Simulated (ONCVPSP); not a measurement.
## astatine: ONCV pseudisation with PBE, scalar-relativistic reference atom.

At, optimised norm-conserving Vanderbilt (ONCV), made with ONCVPSP 4.0.1 (PBE, scalar-relativistic). Core [Xe] 4f14 5d10, reference 6s2 6p5. Waves: 6s: rc 1.60 bohr, ncon 5, nbas 8, qcut 4.9 1/bohr, 2 projectors, debl 3.2 Ha; 6p: rc 1.60 bohr, ncon 3, nbas 7, qcut 5.3 1/bohr, local; d scattering state at 0.41 Ha: rc 1.90 bohr, ncon 3, nbas 6, qcut 4.3 1/bohr, 2 projectors, debl 0.4 Ha. Local part: the p channel. Core correction: Teter function, fcfact 5, rcfact 1.1.

All-electron outer shells of the reference configuration (PBE, scalar-relativistic, ld1.x):

```
shell  level (eV)  outermost node (bohr)  outermost maximum (bohr)
   5p     -116.83                   0.46                      0.82
   5d      -39.62                   0.49                      0.97
   6s      -19.37                   0.93                      1.70
   6p       -6.67                   1.07                      2.19
```

(1) Does the generator finish with these settings?

Results:

(1) No. ONCVPSP 4.0.1 stopped with "ERROR pspot: first pseudo wave function has node, program will stop": the optimised pseudo-wave of the first projector has a node, so the radial equation cannot be inverted for a potential. It happened in the s channel.

Time and hardware: the ONCVPSP run behind this lasted 0.3 s of wall time on one thread (processor not recorded).
